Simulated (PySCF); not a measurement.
Several molecules and their computed UV-vis stick spectra, shuffled. Computed with PySCF, TDDFT B3LYP/def2-SVPD, vertical, gas phase, core orbitals frozen in the response. Geometries: PBE0-D3(BJ)/def2-SVP; one conformer of each isolated species. Triplets are in the Tamm–Dancoff approximation. Atoms past krypton carry core potentials; spin–orbit coupling is left out.

A. 1,4-cyclohexadiene (`C1=CCC=CC1`)
B. Sn(CF3)Me3 (`[CH3][Sn]([CH3])([CH3])[C](F)(F)F`)
C. ethynylcyclobutane (`C#CC1CCC1`)
D. 3-methylcyclopentene (`C[C@H]1C=CCC1`)
E. Mg(CCH)2 (`C#[C][Mg][C]#C`)

Lowest singlet levels (six at most, fewer where fewer were computed) with oscillator strengths:

1. 221 nm (f 0.000); 204 nm (f 0.001); 197 nm (f 0.021); 184 nm (f 0.000); 184 nm (f 0.000); 176 nm (f 0.000); T1 4.23 eV
2. 178 nm (f 0.009); 177 nm (f 0.198 summed over 2 states); 161 nm (f 0.045 summed over 2 states); 161 nm (f 0.000); 160 nm (f 0.127 summed over 2 states); 159 nm (f 0.035) [of 10 roots; the last level is left out, as the window may have cut its degenerate partner]; T1 6.54 eV
3. 196 nm (f 0.028); 186 nm (f 0.208); 178 nm (f 0.019); 173 nm (f 0.041); 171 nm (f 0.024); 159 nm (f 0.003); T1 4.26 eV
4. 235 nm (f 0.000); 232 nm (f 0.000 summed over 3 states); 229 nm (f 0.000 summed over 2 states); 213 nm (f 0.000 summed over 2 states) [of 10 roots; the last level is left out, as the window may have cut its degenerate partner]; T1 4.58 eV
5. 196 nm (f 0.000); 190 nm (f 0.004); 190 nm (f 0.007); 176 nm (f 0.036); 174 nm (f 0.049); 165 nm (f 0.035); T1 5.27 eV

Question: Which spectrum belongs to which structure?

Answer: 1 = A, 2 = B, 3 = D, 4 = E, 5 = C.
- A: S1 at 5.61 eV, HOMO→LUMO (97%); Löwdin shares by element: HOMO carbon 61% or more (atoms not listed hold the other 39%); LUMO carbon 72% or more (atoms not listed hold the other 28%); HOMO -6.44 and LUMO 0.03 eV; point group D2h, 4 of its 6 listed states under f = 0.0005.
- B: S1 at 6.98 eV, HOMO→LUMO (99%); Löwdin shares by element: HOMO carbon 27% or more, fluorine 24% or more, tin 17% (atoms not listed hold the other 32%); LUMO tin 32%, carbon 27% or more (atoms not listed hold the other 41%); HOMO -8.05 and LUMO -0.35 eV; point group C3v, 1 of its 9 listed states under f = 0.0005.
- C: S1 at 6.34 eV, HOMO-1→LUMO+1 (75%), HOMO→LUMO (9%); Löwdin shares by element: HOMO (one of a set within 0.03 eV) carbon 87% or more; LUMO carbon 31% or more, hydrogen 11% or more (atoms not listed hold the other 59%); HOMO -7.33 and LUMO 0.39 eV; point group Cs, 1 of its 6 listed states under f = 0.0005.
- D: S1 at 6.34 eV, HOMO→LUMO+1 (82%), HOMO→LUMO (15%); Löwdin shares by element: HOMO carbon 79% or more (atoms not listed hold the other 21%); LUMO carbon 70% or more (atoms not listed hold the other 30%); HOMO -6.65 and LUMO 0.21 eV.
- E: S1 at 5.27 eV, HOMO-1/HOMO→LUMO/LUMO+1 (≥87%); Löwdin shares by element: HOMO (one of a set within 0.03 eV) carbon 90%; LUMO (one of a set within 0.03 eV) magnesium 53%, carbon 35% or more; HOMO -7.48 and LUMO -1.06 eV; point group D∞h, 8 of its 8 listed states under f = 0.0005.
C and D have S1 within 0.01 eV of each other; their strongest listed levels stand at 7.12 eV (f 0.049) and 6.66 eV (f 0.208).

A slash joins orbitals within 0.01 eV of each other, whose weights are summed (≥ marks a lower bound).

Run times: 5 timed runs behind this (TDDFT B3LYP/def2-SVPD; inputs of 7 to 17 atoms) took 6.4 s to 2.4 min of wall time each (median 48 s), on one thread of AMD EPYC (where recorded). Some hosts were shared with other jobs.
